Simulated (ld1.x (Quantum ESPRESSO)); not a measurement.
## Pseudopotential generation for Cu (Z = 29): ultrasoft, PBE, scalar-relativistic.

Input for ld1.x (Quantum ESPRESSO) 7.5:

```
&input
   title='Cu', zed=29., rel=1, dft='PBE', iswitch=3,
   config='[Ar] 3d10 4s0.5 4p0.5',
   nld=3, rlderiv=2.65, eminld=-7.0, emaxld=5.0, deld=0.02
 /
 &inputp
   pseudotype=3, tm=.true., lloc=-1, rcloc=1.70,
   nlcc=.true., new_core_ps=.true., rcore=1.05,
   which_augfun='PSQ', rmatch_augfun_nc=.true.,
   file_pseudopw='Cu.UPF', file_wfcaegen='ae.wfc', file_wfcncgen='nc.wfc', file_beta='beta', file_chi='chi', file_wfcusgen='us.wfc'
 /
6
4S  1  0   0.50   0.00  2.00  2.45  0.0
4S  1  0   0.00   0.60  2.00  2.45  0.0
3P  2  1   6.00   0.00  1.05  1.15  0.0
4P  3  1   0.50   0.00  1.05  1.15  0.0
3D  3  2  10.00   0.00  0.95  1.15  0.0
3D  3  2   0.00   0.60  0.95  1.15  0.0
 &test
   configts(1)='3p6 3d10 4s0.5 4p0.5'
 /
```

Command:

```bash
ld1.x < Cu.in > Cu.out
```

Resulting log (shortened: banner, matrices, multipoles, cross overlaps and the repeated all-electron block are left out):

```
Program LD1 v.7.5
     --------------------------- All-electron run ----------------------------

     Cu
     scalar relativistic calculation

     atomic number is 29.00
     dft =PBE   lsd =0 sic =0 latt =0  beta=0.20 tr2=1.0E-14
     Exchange-correlation= PBE
                           (   1   4   3   4   0   0   0)
     mesh =1199 r(mesh) = 100.25372 a.u. xmin = -7.00 dx = 0.01250
     1 Ry =  13.60569312 eV, c = 137.03599908

     n l     nl                  e(Ry)          e(Ha)          e(eV)
     1 0     1S 1( 2.00)      -650.6330      -325.3165     -8852.3132
     2 0     2S 1( 2.00)       -78.1687       -39.0844     -1063.5396
     2 1     2P 1( 6.00)       -67.4753       -33.7376      -918.0480
     3 0     3S 1( 2.00)        -8.5146        -4.2573      -115.8477
     3 1     3P 1( 6.00)        -5.3872        -2.6936       -73.2968
     3 2     3D 1(10.00)        -0.4542        -0.2271        -6.1794
     4 0     4S 1( 0.50)        -0.3981        -0.1991        -5.4169
     4 1     4P 1( 0.50)        -0.0934        -0.0467        -1.2705

     final scf error:  1.9E-15 reached in  34 iterations

     Etot =   -3309.553861 Ry,   -1654.776931 Ha,  -45028.774209 eV

     Ekin =    3358.784683 Ry,    1679.392342 Ha,   45698.593666 eV
     Encl =   -7966.690481 Ry,   -3983.345240 Ha, -108392.345887 eV
     Eh   =    1433.363959 Ry,     716.681979 Ha,   19501.910155 eV
     Exc  =    -135.012022 Ry,     -67.506011 Ha,   -1836.932143 eV

     normalization and overlap integrals

     s(1S/1S) =  1.000000  <r> =   0.0521  <r2> =    0.0037  r(max) =   0.0341
     s(2S/2S) =  1.000000  <r> =   0.2352  <r2> =    0.0653  r(max) =   0.1960
     s(2P/2P) =  1.000000  <r> =   0.2064  <r2> =    0.0523  r(max) =   0.1585
     s(3S/3S) =  1.000000  <r> =   0.7121  <r2> =    0.5867  r(max) =   0.6112
     s(3P/3P) =  1.000000  <r> =   0.7497  <r2> =    0.6656  r(max) =   0.6189
     s(3D/3D) =  1.000000  <r> =   1.0377  <r2> =    1.5299  r(max) =   0.6036
     s(4S/4S) =  1.000000  <r> =   2.8660  <r2> =    9.6992  r(max) =   2.2428
     s(4P/4P) =  1.000000  <r> =   4.8825  <r2> =   29.4740  r(max) =   3.4736

     ------------------------ End of All-electron run ------------------------

     --------------------- Generating US pseudopotential ---------------------

      Generating local potential from pseudized AE potential:
      Matching radius rcloc =   1.7000

      Local pseudo, rcloc= 1.704 Estimated cut-off energy=     8.49 Ry

      Computing core charge for nlcc:

       r > 1.06 : true rho core
      Core charge pseudized with two Bessel functions
      Integrated core pseudo-charge :   2.41
      Wfc-us  4S rcutus= 2.479  Estimated cut-off energy=     7.42 Ry
      Wfc-us  4S rcutus= 2.479  Estimated cut-off energy=     9.86 Ry
      Wfc-us  3P rcutus= 1.142  Estimated cut-off energy=    63.73 Ry
      Wfc-us  4P rcutus= 1.142  Estimated cut-off energy=   114.87 Ry
      Wfc-us  3D rcutus= 1.142  Estimated cut-off energy=    88.07 Ry
      Wfc-us  3D rcutus= 1.142  Estimated cut-off energy=    95.51 Ry

     Q pseudized with Bessel functions
     Expected ecutrho=     465.2534 due to l1=  2   l2=  2

     ------------------- End of pseudopotential generation -------------------

     Computing logarithmic derivative in   2.65508
     Computing logarithmic derivative in   2.65508
     Computing the partial wave expansion
     R is outside the sphere for l=    0 j= 0.00
     R is outside the sphere for l=    0 j= 0.00
     R is outside the sphere for l=    1 j= 0.00
     R is outside the sphere for l=    1 j= 0.00
     R is outside the sphere for l=    2 j= 0.00
     R is outside the sphere for l=    2 j= 0.00

     ---------------------- Testing the pseudopotential ----------------------

     Cu
     scalar relativistic calculation

     atomic number is 29.00   valence charge is 17.00
     dft =PBE   lsd =0 sic =0 latt =0  beta=0.20 tr2=1.0E-14
     mesh =1199 r(mesh) = 100.25372 xmin = -7.00 dx = 0.01250

     n l     nl             e AE (Ry)        e PS (Ry)    De AE-PS (Ry)
     2 1     3P   1( 6.00)       -5.38721       -5.38721       -0.00000
     3 2     3D   1(10.00)       -0.45418       -0.45418       -0.00000
     1 0     4S   1( 0.50)       -0.39813       -0.39813       -0.00000
     3 1     4P   1( 0.50)       -0.09338       -0.09338       -0.00000

     eps = 6.5E-15  iter =  7

     Etot =   -3309.553861 Ry,   -1654.776931 Ha,  -45028.774209 eV
     Etotps =  -306.746756 Ry,    -153.373378 Ha,   -4173.502224 eV

     Ekin =     114.128063 Ry,      57.064032 Ha,    1552.791407 eV
     Encl =    -600.109204 Ry,    -300.054602 Ha,   -8164.901670 eV
     Ehrt =     273.744565 Ry,     136.872283 Ha,    3724.484551 eV
     Ecxc =     -39.173079 Ry,     -19.586540 Ha,    -532.976897 eV
     (Ecc =      -3.534306 Ry,      -1.767153 Ha,     -48.086687 eV)
     Epseu=     -55.337101 Ry,     -27.668551 Ha,    -752.899616 eV

     ---------------------- End of pseudopotential test ----------------------
```

Generation and configuration tests took about 2.6 s on one core of a shared server CPU.
